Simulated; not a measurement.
Neutral roentgenium inside a hard spherical wall (all orbitals vanish at R), configuration held at [Rn] 5f14 6d10 7s1 and not refilled when levels cross. Method: scalar-relativistic Kohn-Sham, r2SCAN, spin-polarised, spherical densities, finite nucleus; open shells are filled with parallel spins first (spin-orbit coupling, left out, can overturn this in heavy ions); meta-GGA in the generalised Kohn-Sham scheme; Fermi nuclear charge, rms radius 6.05 fm (estimated from 0.836 A^(1/3) + 0.57 fm); computed with a radial shooting solver on a logarithmic mesh with Libxc functionals. Eigenvalues in eV for spin up, with the zero of energy where the potential of the charges vanishes at infinity; a dash marks a level that is unbound or too diffuse for the functional's potential to be trusted. A positive occupied level is held by the wall or, in an anion where self-interaction has pushed it up, behind a barrier. The pressure on the wall is -dE/dV.

R (bohr)  E (hartree)  kinetic (hartree)    e(5f)    e(6p)   e(7s)   e(6d)  e(7p, empty)  e(7d, empty)  pressure (GPa)
free      -45787.0757          60120.121  -63.988  -57.392  -9.055  -6.772             -             -               0
15        -45787.0757          60120.121  -63.988  -57.392  -9.055  -6.772        -0.529             -        < 0.0001
12        -45787.0757          60120.121  -63.988  -57.392  -9.054  -6.772        -0.490         2.615        < 0.0001
7         -45787.0726          60120.153  -63.825  -57.234  -8.931  -6.633         0.386         7.799           0.228
6         -45787.0611          60120.248  -63.439  -56.864  -8.619  -6.310         1.426        11.298            1.47
4         -45786.7127          60122.290  -58.231  -52.102  -3.513  -1.946        11.877        33.790            89.4
3.5       -45786.2114          60124.785  -53.705  -48.145   1.862   2.041        21.289        49.864             292
3         -45784.8982          60130.831  -45.493  -41.183  13.455   9.823        40.286        78.779            1080
2.5       -45781.0418          60147.664  -29.759  -27.861  41.144  26.533        82.225        135.98            4870
1.5       -45705.2697          60441.760   91.190   110.03  373.63  210.43        501.42        624.65          270000

Cost: 10 timed runs behind this took 0.38 to 0.44 s of wall time each (median 0.41 s), on one thread (processor not recorded).
